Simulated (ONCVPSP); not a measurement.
LDA (Perdew-Zunger) ONCV dataset for hydrogen (H), scalar-relativistic all-electron reference.

```json
{
 "Element": "hydrogen (H)",
 "Generator": "ONCVPSP 4.0.1",
 "Type": "optimised norm-conserving Vanderbilt (ONCV)",
 "Functional": "LDA (Perdew-Zunger)",
 "Relativity": "scalar-relativistic",
 "Frozen core": "none",
 "Valence charge": "1",
 "Reference configuration": "1s1",
 "Partial waves": "1s: rc 0.80 bohr, ncon 4, nbas 7, qcut 6.7 1/bohr, 2 projectors, debl 0.8 Ha; p scattering state at 0.09 Ha: rc 0.60 bohr, ncon 4, nbas 9, qcut 11.9 1/bohr, 2 projectors, debl 3.7 Ha",
 "Local potential": "polynomial inside 0.35 bohr (lpopt 1, dvloc0 0 Ha)",
 "Core correction": "none"
}
```

Calculated quality:

| Item | Value |
| --- | --- |
| Cutoffs needed | 22 Ha and 115 Ha (the cutoffs (Ha) at which the residual kinetic energy of the hardest occupied pseudo-wave falls to 1 and 0.1 mHa per electron) |
| Ghost test | no bound ghost flagged; GHOST(+) flags only above 600 eV |

Generation and tests took about 1.8 s on one core of a shared server CPU.
